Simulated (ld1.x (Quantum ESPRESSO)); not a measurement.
**LDA (PZ) ultrasoft dataset for zinc, non-relativistic all-electron reference.**

```json
{
 "Element": "Zn (Z = 30)",
 "Generator": "ld1.x (Quantum ESPRESSO) 7.5",
 "Type": "ultrasoft",
 "Functional": "LDA (PZ)",
 "Relativity": "non-relativistic",
 "Frozen core": "[Ar]",
 "Valence charge": "12",
 "Reference configuration": "3d10 4s2 4p0",
 "Partial waves": "4s (bound): rcut 1.20, rcutus 1.50 bohr; 4s channel at 2 Ry: rcut 1.20, rcutus 1.50 bohr; 4p (bound, empty): rcut 2.25, rcutus 2.90 bohr; 4p channel at 0.3 Ry: rcut 2.25, rcutus 2.90 bohr; 3d (bound): rcut 0.95, rcutus 1.05 bohr; 3d channel at -0.3 Ry: rcut 0.95, rcutus 1.05 bohr",
 "Local potential": "all-electron potential smoothed inside 1.05 bohr (lloc = -1)",
 "Core correction": "Bessel-smoothed model core, default radius (core density twice the valence density)",
 "Augmentation charge": "built from norm-conserving waves at rcut, not smoothed further"
}
```

Question: Does the generator finish with these settings?

Answer: No. ld1.x (Quantum ESPRESSO) 7.5 stopped with "run_pseudo: Errors in PS-KS equation": the pseudo-atom solver did not find the valence states with the expected number of nodes, which is the usual sign of a ghost state. Before that it printed "Warning: n=1, l=0 expected 0 nodes, found 1".

The run behind this lasted 1.2 s of wall time on one thread (processor not recorded).
